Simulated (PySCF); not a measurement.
H6AlNO3 (SMILES N.[OH][Al]([OH])[OH]), singlet, geometry from GFN2-xTB (such geometries of metal compounds can be far from the true shape), with bond 10-8 at 1.4 times its length; PySCF with CASCI(6,4)+NEVPT2/6-31G.

Input for PySCF:
```python
from pyscf import gto, scf, mcscf, mrpt
import numpy

mol = gto.M(
    atom='''
Al   -0.19971216    0.14550727    0.17571499
O     0.07459538    1.68488435   -0.41941400
H     0.41376206    2.53446087   -0.18964096
O     0.47244505   -0.26892329    1.65069191
H     0.32009365   -0.76647262    2.43735808
O    -1.56740880   -0.67253604   -0.33351578
H    -2.38154926   -0.56750356   -0.79800845
N     1.17423871   -0.85553263   -1.03314360
H     0.99649208   -1.85071600   -0.99134936
H     2.48739075   -0.58932620   -0.57349396
H     1.07853107   -0.53464975   -1.98792356
''',
    basis='6-31g',
    verbose=3,
)

mf = scf.RHF(mol)
mf.kernel()
mc = mcscf.CASCI(mf, 4, 6)
mc.fix_spin_(ss=0.0)
mc.kernel()
occ = numpy.linalg.eigvalsh(mc.fcisolver.make_rdm1(mc.ci, mc.ncas, mc.nelecas))[::-1]
ss = mc.fcisolver.spin_square(mc.ci, mc.ncas, mc.nelecas)[0]
print('natural occupations', occ.round(4), ' <S^2>', round(ss, 4))
e2 = mrpt.NEVPT(mc).kernel()
print('E(NEVPT2) = %.10f' % (mc.e_tot + e2))
```

Problem. What does PySCF print? Leave out banner, timings and long lists.

Solution. 
```
converged SCF energy = -524.456018792896
CASCI E = -524.456035574585  E(CI) = -7.37069278613671  S^2 = 0.0000000
natural occupations [2. 2. 2. 0.]  <S^2> 0.0

WARN: Active orbitals [0] (occs = [1.99999962]) are canonicalized with core orbitals

Sr    (-1)',   E = -0.00022205043661
Si    (+1)',   E = -0.00037298275145
Sijrs (0)  ,   E = -0.31118468892778
Sijr  (+1) ,   E = -0.02505132577270
Srsi  (-1) ,   E = -0.15469277868937
Srs   (-2) ,   E = -0.02741676850820
Sij   (+2) ,   E = -0.00573663853341
Sir   (0)' ,   E = -0.00307414006316
Nevpt2 Energy = -0.527751373682679
E(NEVPT2) = -524.9837869483
```
